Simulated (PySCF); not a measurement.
Work out the structure from these simulated measurements.

Formula: C5H8F3NO.

- Dipole: 3.36 D [PBE0/pcSseg-1]
- 1H NMR: chemical shifts (computed TMS as zero) by class: 4.90 (1 H), 4.23 (2 H), 2.16 (2 H), 1.24 (3 H) ppm [GIAO PBE0/pcSseg-1]
- Rotational structure: rotational constants A, B, C: 3.062, 0.612, 0.594 GHz [GFN2-xTB]
- NMR, other nuclei: isotropic shieldings of nuclei other than C and H, by class: 148 (1 N), -73 (1 O), 262 (3 F) ppm [GIAO PBE0/pcSseg-1]
- 13C NMR: chemical shifts (computed TMS as zero) by class: 174.0 (1 C), 133.7 (1 C), 43.9 (1 C), 31.1 (1 C), 10.2 (1 C) ppm [GIAO PBE0/pcSseg-1]

Gas-phase values; electronic properties from PySCF, density fitting. Levels stand in brackets. The structure is a single GFN2-xTB conformer in the gas phase; no vibrational or solvent corrections. NMR classes are plain means over equivalent atoms (diastereotopic ones count apart unless rotation or inversion swaps them), as if these changed places fast.

Problem. Give a SMILES that accounts for the data.

Solution. Numbering: `[CH3:1][CH2:2][C:3](=[O:4])[NH:5][CH2:6][C:7]([F:8])([F:9])[F:10]`. Its formula, C5H8F3NO, gives 1 degree of unsaturation: 0 rings and 1 π bond in the structure found. 5 carbons fall into 5 classes; from least to most shielded: amide carbonyl carbon [C3] (174.0 ppm), CF3 carbon [C7] (133.7 ppm), sp3 carbon bound to nitrogen [C6] (43.9 ppm), sp3 carbon next to a carbonyl [C2] (31.1 ppm), methyl carbon [C1] (10.2 ppm). Hydrogen classes from least to most shielded: 1 H on an amide nitrogen, N5 (4.90 ppm), 2 H on an sp3 carbon bound to nitrogen, C6 (4.23 ppm, a mean of values up to 2.2 ppm apart in this geometry), 2 H on an sp3 carbon next to a carbonyl, C2 (2.16 ppm), 3 H on a methyl carbon, C1 (1.24 ppm, a mean of values up to 0.8 ppm apart in this geometry). The other shieldings belong to: 148 ppm, amide nitrogen [N5]; -73 ppm, amide oxygen [O4]; 262 ppm, fluorine of a CF3 group [F8/F9/F10]. The optimised geometry has point group C1 and is an asymmetric top. Structure: `CCC(=O)NCC(F)(F)F`. Computed isomers that give other values at the same levels: `CNC(=O)[C@H](C)C(F)(F)F` (13C chemical shifts (computed TMS as zero) by class: 167.5 (1 C), 136.0 (1 C), 52.7 (1 C), 26.5 (1 C), 15.5 (1 C) ppm). The assignments are read from this structure; whether some other isomer fits the data as well wasn't checked.

Shape of the structure used: `[CH3:1][CH2:2][C:3](=[O:4])[NH:5][CH2:6][C:7]([F:8])([F:9])[F:10]`: C1–C2–C3–O4 -15°, C2–C3–N5–C6 -176°, C3–N5–C6–C7 112°, N5–C6–C7–F8 -60°.

Of two timed runs behind this (PBE0/pcSseg-1 NMR shielding; inputs of 18 atoms), the shorter needed 31 s of wall time and the longer 39 s, on one thread (processor not recorded).
